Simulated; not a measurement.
Start from `BC(=O)N=C` and change one atom or group to get `BC(=O)OC`.

PBE0-D4/def2-TZVP geometries, multiplicity 1.

| property | `BC(=O)N=C` |
| --- | --- |
| LUMO energy (PBE0/def2-TZVPP) / eV | -1.95 |
| HOMO–LUMO gap (B3LYP/def2-TZVPP) / eV | 5.74 |
| HOMO energy (ωB97M-V/def2-TZVPP) / eV | -10.42 |
| HOMO energy (PBE0/def2-TZVPP) / eV | -8.14 |
| size of the dipole moment (ωB97M-V/def2-TZVPP) / D | 4.49 |
| zero-point energy (PBE0-D4/def2-TZVP) / kJ/mol | 161.5 |

What does the change do to each property? (An estimate is asked.)

The program gave:
```csv
property,`BC(=O)OC`,shift
LUMO energy (PBE0/def2-TZVPP) / eV,-1.82,0.13
HOMO–LUMO gap (B3LYP/def2-TZVPP) / eV,5.79,0.05
HOMO energy (ωB97M-V/def2-TZVPP) / eV,-10.45,-0.03
HOMO energy (PBE0/def2-TZVPP) / eV,-8.07,0.07
size of the dipole moment (ωB97M-V/def2-TZVPP) / D,1.93,-2.56
zero-point energy (PBE0-D4/def2-TZVP) / kJ/mol,190.2,28.7
```

With PBE0 the HOMO rises by 0.07 eV and the LUMO rises by 0.13 eV, so the gap widens by about 0.06 eV. PBE moves the HOMO by 0.22 eV and ωB97M-V by -0.03 eV. The zero-point energy changes by 28.7 kJ/mol with +3 modes. Dipoles are sizes alone; their direction can turn.

B3LYP here is the variant with VWN-RPA as its local correlation; programs differ in this.

Positive LUMOs are unbound, so they and the gaps depend on the basis.

Wall-clock times of runs on species here (9 to 10 atoms): PBE0-D4/def2-TZVPP single point (2 runs), 2.4 to 2.6 s each; PBE0-D4/def2-TZVP vibrational analysis (2 runs), 1.9 to 2.3 min each. They ran on 2 threads of Arm Neoverse V2 or Intel Xeon Platinum 8488C. The hosts were shared, so the times are rough. The program was a development build.
